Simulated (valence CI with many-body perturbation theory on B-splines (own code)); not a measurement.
Results of a calculation; reference values are marked as such.
## Basis-set convergence for Ac XXV

Method: valence CI with perturbative core correlation (CI+MBPT): five valence electrons over a frozen Dirac-Fock core [Kr] 4d10 4f14, a basis of 9 s, 9 p, 8 d, 6 f, 3 g, 1 h functions for each j, with the one-electron correlation potential Σ1, the two-electron term Σ2, the three-electron term Σ3, Breit, model QED; selected CI, second order for the rest, scaled by the run's own slope (own B-spline code, finite nucleus).

No measured spectrum was set against this ion. As an estimate, levels hold to about 250 cm⁻¹ or 0.2 % of their energy and the worst to 1 %, as in measured heavy ions of charge 2 to 7; those with d or f electrons hold less well. The list stops below the first excitations out of the core.

The reference run has the lowest level (5s^2 5p1/2^2 5p3/2) J=3/2 and an ionisation energy of 682.834 eV. Its largest variational space holds 20000 state functions.

Levels are named by their leading jj configuration (3d3/2^4 stands for four electrons in 3d with j = 3/2), which in mixed levels can hold well under half, so a name can repeat and another be missing.

Changed runs:
A. basis 6 s, 6 p, 5 d, 3 f, 1 g
B. basis 5 s, 5 p, 4 d, 2 f

Excitation energies of the reference run in cm⁻¹, and shifts in cm⁻¹:

| Level | Reference | A | B |
| --- | --- | --- | --- |
| (5s^2 5p1/2 5p3/2^2) J=3/2 | 404815 | -150 | -422 |
| (5s^2 5p1/2 5p3/2^2) J=5/2 | 429633 | -38 | +22 |
| (5s^2 5p1/2 5p3/2^2) J=1/2 | 461147 | +31 | +254 |
| (5s^2 5p1/2^2 5d3/2) J=3/2 | 757122 | +50 | +458 |
| (5s^2 5p1/2^2 5d5/2) J=5/2 | 845476 | -70 | +55 |
| (5s^2 5p3/2^3) J=3/2 | 870925 | -94 | -79 |
| (5s 5p1/2^2 5p3/2^2) J=5/2 | 907235 | -0.8 | +368 |
| (5s 5p1/2^2 5p3/2^2) J=1/2 | 956720 | -26 | +192 |
| (5s 5p1/2^2 5p3/2^2) J=3/2 | 964827 | -20 | +181 |
| Ionisation energy (eV) | 682.834 | -0.048 | -0.150 |

Run times: 3 timed runs behind this took 77 s to 1.8 min of wall time each, on one thread of Arm Neoverse V1. The hosts were shared, so the times are rough.
